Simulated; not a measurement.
C₉H₂₈Si₁₃, a nanocrystal cut from zinc blende SiC (hydrogen-capped) was relaxed with PBE-D4 (def2-SVP) in these states: charge +1 doublet, neutral singlet. The geometries follow in no particular order.

Single mean-field runs in def2-SVP are fitted with def2-universal-jkfit.

A:

Cartesian coordinates in Å:
```
Si 2.523 0.235 -2.188
Si 1.857 -2.581 -1.048
Si 0.239 2.099 -3.205
Si 1.769 2.784 -0.574
Si 1.086 -0.031 0.558
Si 0.347 2.518 2.180
Si -1.191 1.823 -0.439
Si -0.321 -0.299 3.319
Si -0.435 -0.728 -2.053
Si -1.101 -3.562 -0.914
Si -1.858 -0.995 0.702
Si 0.434 -2.848 1.706
Si -2.620 1.564 2.330
C 1.913 2.029 -2.311
C 1.265 -0.780 -1.188
C 0.586 -3.573 -0.043
C -0.993 1.084 -2.178
C 0.506 1.782 0.434
C -0.165 -1.048 1.579
C -0.916 1.499 3.167
C -2.426 0.816 0.596
C -1.665 -1.753 -1.029
H 2.674 -0.363 -3.565
H 3.869 0.188 -1.508
H 3.204 -2.622 -0.369
H 2.010 -3.172 -2.428
H 0.361 1.526 -4.595
H -0.232 3.528 -3.328
H 3.109 2.756 0.118
H 1.318 4.221 -0.663
H 2.429 -0.070 1.248
H 1.689 2.490 2.867
H -0.101 3.955 2.083
H -1.662 3.254 -0.543
H 1.016 -0.347 4.016
H -1.302 -1.108 4.132
H -0.307 -1.318 -3.437
H -0.985 -4.165 -2.292
H -2.102 -4.376 -0.131
H -2.858 -1.796 1.501
H 1.770 -2.891 2.405
H -0.548 -3.651 2.522
H -3.104 2.990 2.235
H -3.629 0.780 3.131
H 2.659 2.617 -2.891
H 0.945 -4.624 0.041
H -1.985 1.111 -2.685
H -0.997 1.932 4.189
H -3.415 0.843 0.085
H -2.656 -1.722 -1.538
```

B:

```xyz
50

Si   -3.179   -0.411    1.090
Si   -2.722    1.250   -1.490
Si   -1.702   -3.139    1.484
Si   -0.886   -0.612    3.169
Si   -0.425    1.019    0.557
Si    1.877    0.830    2.643
Si    1.056   -1.686    0.932
Si    2.326    2.460    0.042
Si   -1.233   -1.480   -1.131
Si   -0.804    0.179   -3.738
Si    1.503   -0.053   -1.652
Si    0.012    2.675   -2.011
Si    3.834   -0.252    0.430
C    -2.302   -1.555    2.336
C    -1.870    0.062   -0.223
C    -1.418    1.703   -2.787
C    -0.409   -2.619    0.176
C     0.430   -0.150    1.850
C     0.875    1.493   -0.746
C     3.136    1.282    1.301
C     2.355   -1.177   -0.350
C     0.036   -0.958   -2.436
H    -4.322   -1.123    0.421
H    -3.678    0.836    1.764
H    -3.213    2.470   -0.762
H    -3.881    0.516   -2.106
H    -2.844   -3.855    0.817
H    -1.043   -4.062    2.475
H    -1.385    0.646    3.825
H    -0.206   -1.480    4.196
H    -0.934    2.250    1.257
H     1.329    2.062    3.307
H     2.508   -0.063    3.680
H     1.727   -2.611    1.926
H     1.792    3.689    0.722
H     3.304    2.853   -1.031
H    -2.386   -2.214   -1.763
H    -1.953   -0.553   -4.372
H     0.202    0.570   -4.783
H     2.515    0.342   -2.696
H    -0.489    3.891   -1.282
H     1.031    3.075   -3.042
H     4.508   -1.166    1.419
H     4.815    0.139   -0.639
H    -3.059   -1.825    3.110
H    -1.917    2.401   -3.504
H    -0.031   -3.532   -0.338
H     3.976    1.844    1.771
H     2.733   -2.090   -0.864
H     0.413   -1.870   -2.955
```

Question: Judge from the bond lengths which geometry belongs to which state (an estimate).

Answer: A is the neutral singlet (Si2–C15 1.901 Å, Si5–C18 1.908 Å, Si12–C19 1.901 Å); B is the charge +1 doublet (Si2–C15 1.935 Å, Si5–C18 1.941 Å, Si12–C19 1.934 Å).

Cost: of two timed runs behind this (PBE-D4/def2-SVP relaxation; inputs of 50 atoms), the shorter took 29 s of wall time and the longer 42 s, on one NVIDIA H100 GPU, with 2 threads of AMD EPYC 7R13. Launch command: `dft run in.yaml --threads 2 --pin off --events-out ev --progress --plain --max-ram 32768MiB --backend cuda --devices 0, --max-vram 18GiB`. The hosts and some GPUs were shared with other jobs. The program was a development build.
